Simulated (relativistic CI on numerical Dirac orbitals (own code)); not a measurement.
**Line list: Electric-dipole lines, At7+**

Method of calculation: Dirac-Coulomb-Breit CI, KLI orbitals optimised for each configuration, model QED, unscaled Slater integrals (own radial code, finite nucleus).

Configurations in the expansion (outside the closed core [Kr] 4d10 4f14 5s2): 5p6 5d10, 5p6 5d9 6s, 5p6 5d9 5f, 5p6 5d9 6p, 5p6 5d9 5g, 5p6 5d9 6d, 5p6 5d9 7s, 5p6 5d9 7p, 5p5 5d10 5f, 5p6 5d9 6f. Double excitations out of closed p, d and f shells are left out; levels of such configurations are missing from the list, as are those of other unlisted configurations, and high levels can miss mixing partners.

| λ vac (nm) | Lower | Upper | A (s⁻¹) | gf | Branching (%) |
| --- | --- | --- | --- | --- | --- |
| 12.432 | 5p6 5d10 1S_0 [1] | 5p6 5d9 6f 1P°_1 [111] | 1.05e+12 | 7.28e+00 | 98.9 |
| 15.655 | 5p6 5d10 1S_0 [1] | 5p6 5d9 5f 1P°_1 [57] | 7.24e+11 | 7.98e+00 | 99.9 |
| 41.435 | 5p6 5d9 5f 3H°_6 [21] | 5p6 5d9 5g 3I_7 [86] | 2.74e+10 | 1.06e+01 | 99.1 |
| 41.606 | 5p6 5d9 5f 3H°_4 [32] | 5p6 5d9 5g 3I_5 [104] | 2.53e+10 | 7.23e+00 | 92.7 |
| 41.837 | 5p6 5d9 5f 3H°_5 [22] | 5p6 5d9 5g 1I_6 [88] | 2.56e+10 | 8.74e+00 | 93.8 |
| 42.330 | 5p6 5d9 5f 1H°_5 [33] | 5p6 5d9 5g 3I_6 [105] | 2.62e+10 | 9.15e+00 | 96.4 |
| 42.795 | 5p6 5d9 5f 3F°_4 [25] | 5p6 5d9 5g 3G_5 [94] | 1.82e+10 | 5.48e+00 | 68.5 |
| 43.026 | 5p6 5d9 5f 1G°_4 [26] | 5p6 5d9 5g 3H_5 [98] | 1.98e+10 | 6.05e+00 | 73.9 |
| 43.388 | 5p6 5d9 5f 3G°_4 [41] | 5p6 5d9 5g 3H_5 [109] | 2.39e+10 | 7.42e+00 | 90.0 |
| 43.485 | 5p6 5d9 5f 3G°_5 [27] | 5p6 5d9 5g 3H_6 [96] | 2.29e+10 | 8.43e+00 | 85.3 |
| 47.394 | 5p6 5d9 6p 3P°_2 [6] | 5p6 5d9 6d 3F_3 [37] | 8.27e+09 | 1.95e+00 | 38.5 |
| 48.001 | 5p6 5d9 6p 3P°_2 [6] | 5p6 5d9 6d 3D_2 [36] | 1.51e+10 | 2.61e+00 | 70.1 |
| 48.146 | 5p6 5d9 6p 3F°_3 [7] | 5p6 5d9 6d 3F_3 [37] | 9.69e+09 | 2.36e+00 | 45.1 |
| 48.527 | 5p6 5d9 6p 3F°_2 [8] | 5p6 5d9 6d 3G_3 [48] | 1.87e+10 | 4.62e+00 | 85.7 |
| 49.205 | 5p6 5d9 6p 3F°_3 [7] | 5p6 5d9 6d 3G_4 [34] | 1.95e+10 | 6.36e+00 | 90.7 |
| 49.774 | 5p6 5d9 6p 3P°_2 [6] | 5p6 5d9 6d 3S_1 [31] | 1.87e+10 | 2.08e+00 | 88.8 |
| 58.059 | 5p6 5d9 6s 3D_3 [2] | 5p6 5d9 6p 3D°_3 [13] | 6.03e+09 | 2.13e+00 | 62.6 |
| 58.475 | 5p6 5d9 6d 3G_4 [34] | 5p6 5d9 6f 3H°_5 [76] | 1.56e+10 | 8.77e+00 | 95.6 |
| 60.501 | 5p6 5d9 6d 3G_5 [40] | 5p6 5d9 6f 3H°_6 [75] | 1.60e+10 | 1.14e+01 | 100.0 |
| 60.583 | 5p6 5d9 6d 3G_4 [51] | 5p6 5d9 6f 3H°_5 [95] | 1.57e+10 | 9.48e+00 | 99.8 |
| 60.720 | 5p6 5d9 6p 3F°_4 [10] | 5p6 5d9 6d 3G_5 [40] | 1.48e+10 | 8.98e+00 | 98.6 |
| 60.906 | 5p6 5d9 6p 1D°_2 [11] | 5p6 5d9 6d 3D_3 [42] | 8.01e+09 | 3.12e+00 | 53.4 |
| 61.090 | 5p6 5d9 6p 3F°_3 [15] | 5p6 5d9 6d 3G_4 [51] | 1.45e+10 | 7.30e+00 | 98.6 |
| 61.400 | 5p6 5d9 6p 3D°_2 [17] | 5p6 5d9 6d 3F_3 [53] | 1.08e+10 | 4.26e+00 | 72.3 |
| 61.403 | 5p6 5d9 6s 3D_3 [2] | 5p6 5d9 6p 3F°_4 [10] | 8.82e+09 | 4.49e+00 | 100.0 |
| 61.594 | 5p6 5d9 6s 3D_2 [3] | 5p6 5d9 6p 1D°_2 [11] | 7.02e+09 | 2.00e+00 | 82.9 |
| 61.820 | 5p6 5d9 6p 3D°_3 [13] | 5p6 5d9 6d 3F_4 [45] | 1.01e+10 | 5.21e+00 | 68.3 |
| 62.127 | 5p6 5d9 6s 1D_2 [5] | 5p6 5d9 6p 3F°_3 [15] | 8.29e+09 | 3.36e+00 | 95.8 |
| 86.680 | 5p6 5d9 6s 3D_3 [2] | 5p6 5d9 6p 3P°_2 [6] | 2.85e+09 | 1.60e+00 | 91.2 |
| 88.515 | 5p6 5d9 6s 3D_2 [3] | 5p6 5d9 6p 3F°_3 [7] | 1.82e+09 | 1.50e+00 | 57.8 |

Terms are leading LS components. Brackets give the number of a level in order of energy, since labels repeat. The list gives strong lines, with weight on those to low levels, without lines whose two gauges differ by over a factor of 2.5, among the lowest 111 of 123 levels, so that lines to higher ones, which can be the strongest, are missing. Levels whose partners in the same complex of configurations lie outside the list can be far off, and so can their lines. Rates are taken at the computed energies, electric ones in the length gauge.

At this charge configurations can still be misplaced by up to about 7 % of their energy. Levels and lines within the n = 5 or 6 shells can be off by up to 10 % or somewhat more, and those that change n by about 2 %, since core polarisation is missing. Levels that differ in their count of f electrons can be misplaced by several ten thousand cm⁻¹, since the correlation energy of f electrons is missing or only estimated; rates across such gaps can be off by orders of magnitude.

LS names give the leading component of a level, which can be under half, so a name can repeat, a term be missing and a line seem to break the LS rules.

Cost: the calculation behind this took 1.1 s on one thread of Arm Neoverse V2. The host was shared, so the time is rough.
